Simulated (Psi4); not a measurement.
H4NSi, quartet, at a GFN2-xTB geometry of the parent state (a higher spin typed on purpose: the molecule is the radical SiH3NH, whose ground state is a doublet, so the quartet is an excited state).

Psi4 was given this input:
```
memory 2 GB

molecule mol {
0 4
N     1.060816   -0.446749   -0.278868
Si   -0.432845    0.146065    0.084595
H     1.844198    0.031176    0.166232
H    -0.949830    0.136331    1.526224
H    -1.448068   -0.671379   -0.651863
H    -0.812176    1.586205   -0.272849
}

set {
  basis 3-21g
  reference uks
}

energy('tpss')
print_variables()
```

**Question.** What does this run give for the dipole moment, number of basis functions, <S^2>?

**Answer.** 
```
Item                       Result
-------------------------  ------
dipole moment              1.68 D
number of basis functions      30
<S^2>                       3.760
```

These values belong to the state on which the SCF converged, which isn't shown to be the lowest.
